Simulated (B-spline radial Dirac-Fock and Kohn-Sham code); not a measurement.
Compton profile of No³⁵⁺

System: the No³⁵⁺ ion, configuration [Kr] 4d10 4f14 5s2 5p5.

Input file task.json (cfg lists n, l and occupation; rrms is the nuclear radius in fm):

```json
{"items": [{
  "Z": 102,
  "q": 35,
  "cfg": [[1, 0, 2], [2, 0, 2], [2, 1, 6], [3, 0, 2], [3, 1, 6], [3, 2, 10], [4, 0, 2], [4, 1, 6], [4, 2, 10], [4, 3, 14], [5, 0, 2], [5, 1, 5]],
  "A": 259,
  "rrms": 5.8989,
  "do": ["scatter"],
  "s": [0.0, 0.1, 0.12, 0.14, 0.16, 0.19, 0.22, 0.26, 0.3, 0.35, 0.41, 0.48, 0.56, 0.66, 0.77, 0.91, 1.06, 1.25, 1.46, 1.71, 2.0, 2.35, 2.75],
  "pz": [0, 0.1, 0.2, 0.3, 0.4, 0.5, 0.6, 0.8, 1.0, 1.2, 1.4, 1.6, 1.8, 2.0, 2.5, 3.0, 4.0, 5.0, 7.0, 10.0, 15.0, 20.0, 30.0, 40.0, 60.0, 100.0],
  "hv_scatter": [1000, 2000, 8047.8, 17479.3, 20000, 200000, 500000, 1000000]
}]}
```

Run with: `python xray_run.py task.json out`

The computed values come from a radial B-spline solver: the impulse approximation on configuration-average Dirac-Fock orbitals. pz is in atomic units of momentum; subshell profiles are per electron, for a selection of subshells; open shells are spread over both j values by their weights.

```tsv
pz	J total	J 3p3/2	J 4f5/2	J 4f7/2	J 5p3/2
2	2.893	0.0332	0.0379	0.0384	0.104
2.5	2.753	0.0331	0.0379	0.0384	0.0902
3	2.602	0.0330	0.0378	0.0384	0.0730
4	2.316	0.0328	0.0377	0.0383	0.0394
5	2.089	0.0322	0.0374	0.0379	0.0199
7	1.726	0.0300	0.0351	0.0354	0.0139
10	1.178	0.0240	0.0266	0.0266	0.00694
15	0.6182	0.0119	0.0113	0.0109	0.00169
20	0.3620	0.00438	0.00383	0.00361	0.00122
30	0.1492	0.00148	0.000413	0.000371	0.000162
40	0.07389	0.00136	5.38e-05	4.59e-05	0.000119
60	0.02503	0.000518	1.82e-06	1.40e-06	5.40e-05
100	0.006319	4.87e-05	< 1e-6	< 1e-6	5.09e-06
```

Q: What is the peak value J(0), and which subshell contributes most to it?

A: J(0) = 3.162. The 5p3/2 subshell gives the largest part, 12 %.

Mean momentum ⟨p⟩ by subshell (a.u.): 1s1/2 138, 2s1/2 48.9, 2p1/2 62.8, 2p3/2 46.7, 3s1/2 23.7, 3p1/2 28.2, 3p3/2 23.4, 3d3/2 28.0, 3d5/2 26.7, 4s1/2 12.9, 4p1/2 14.5, 4p3/2 12.6, 4d3/2 14.3, 4d5/2 13.8, 4f5/2 15.4, 4f7/2 15.1, 5s1/2 7.52, 5p1/2 8.21, 5p3/2 7.46.
